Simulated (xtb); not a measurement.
Here is a job for xtb.
```
$ xtb mol.xyz --gfn 1 --chrg 1 --hess --json

# file mol.xyz
17

C     -2.15155968    -1.05435310    -0.18700047
O     -1.03706568    -0.60282853     0.56491278
C     -0.74096859     0.75977972     0.44396047
C      0.32326333     1.03534935    -0.63017207
O      1.64623900     0.69231972    -0.08650531
C      1.87356508    -0.73366169     0.08883428
H     -3.06051875    -0.52494889     0.10758144
H     -2.25908821    -2.11062448     0.04540578
H     -1.99283928    -0.93152040    -1.26253072
H     -0.35610810     1.09864137     1.41167953
H     -1.63596451     1.34445172     0.20391310
H      0.35300515     2.09951916    -0.86576621
H      0.13060297     0.44812033    -1.53217384
H      2.34477065     1.05032971    -0.67154185
H      2.80548219    -0.85117473     0.63889335
H      1.04210989    -1.13125798     0.67311258
H      1.92936068    -1.25015116    -0.86956641
```

Question: Estimate the total energy that GFN1-xTB (xtb 6.7.1) returns for this input.

Answer: -23.2936 Eh

Question: What harmonic frequencies (imaginary ones negative) does GFN1-xTB give at this geometry, which was not relaxed with GFN1-xTB?

Answer: -78, -3, 70, 96, 210, 298, 335, 406, 471, 740, 812, 875, 940, 1010, 1025, 1039, 1102, 1121, 1164, 1165, 1205, 1228, 1246, 1289, 1297, 1340, 1380, 1399, 1410, 1414, 1415, 1428, 1449, 1465, 2994, 3013, 3018, 3034, 3035, 3044, 3075, 3089, 3106, 3119, 3439 cm⁻¹. The gradient norm here is 0.021 Eh/bohr, so this is no stationary point, and the imaginary modes don't show a saddle point.
